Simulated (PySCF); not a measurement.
Several orderings of computed values.

All species are isolated and taken at one optimised geometry, non-relativistic unless stated. Electronic properties by PySCF.

The conformers computed, where there is a choice (atom-mapped SMILES and torsion angles):
- `[CH2:1]/[N:2]=[CH:3]\[CH:4]=[CH2:5]`: N2–C3–C4–C5 -174°
- `[CH:1]#[C:2][C@H:3]([CH2:4])[NH2:5]`: H–N5–C3–C2 -51°, H–N5–C3–C2 68°
- `[CH3:1][CH2:2][CH:3]([CH2:4][CH3:5])[C:6](=[O:7])[O-:8]`: C1–C2–C3–C4 -174°, C2–C3–C4–C5 174°, C2–C3–C6–O7 -120°
- `[CH3:1][N:2][SiH2:3][Si@:4]([CH3:5])([NH2:6])[F:7]`: C1–N2–Si3–Si4 -100°, N2–Si3–Si4–C5 82°, H–N6–Si4–Si3 59°, H–N6–Si4–Si3 -76°
- `[CH3:1][NH:2][SiH:3][Si@:4]([CH3:5])([NH2:6])[F:7]`: C1–N2–Si3–Si4 -170°, N2–Si3–Si4–C5 55°, H–N6–Si4–Si3 176°, H–N6–Si4–Si3 -44°

The conformers of `C=C([CH]O)COCC` [doublet state] aren't listed.

**Question.** Rank by isotropic g value, highest first (unrestricted B3LYP/pcH-1, mean-field spin–orbit at GFN2-xTB geometries).
A. `[CH2]/N=C\C=C` [radical]
B. `CC1=C(F)[CH]C=C1` [radical]
C. `C=C([CH]O)COCC` [radical]
D. `C#C[C@H]([CH2])N` [radical]
E. `[CH2+][C]1[C@@H](C)[C@]1(F)Cl` [radical]

**Answer.** E (2.01706), C (2.00308), B (2.00297), D (2.00253), A (2.00236).

**Question.** By how much do the two ends of that ranking differ?

**Answer.** By 0.01470, between `[CH2+][C]1[C@@H](C)[C@]1(F)Cl` [charge +1 and doublet state] and `[CH2]/N=C\C=C` [doublet state].

**Question.** Rank by smallest rotational constant, highest first (GFN2-xTB).
A. `F[Si@@](C)(N)[SiH]NC` [radical]
B. `C#C[C@H]([CH2])N` [radical]
C. `C[N][SiH2][Si@](C)(N)F` [radical]
D. `CCC(CC)C(=O)[O-]`

**Answer.** B (3.099 GHz), D (1.261 GHz), C (0.964 GHz), A (0.853 GHz).

**Question.** Give the two extremes of that set in cm⁻¹.

**Answer.** `CN[SiH][Si@](C)(N)F` [doublet state]: 0.0284 cm⁻¹; `C#C[C@H]([CH2])N` [doublet state]: 0.1034 cm⁻¹.

Run times: 8 timed runs behind this (inputs of 11 to 19 atoms) took 17 s to 2.1 min of wall time each (median 44 s), on one thread of various AMD EPYC and Arm Neoverse processors (where recorded). Some hosts were shared with other jobs, which can slow a run.
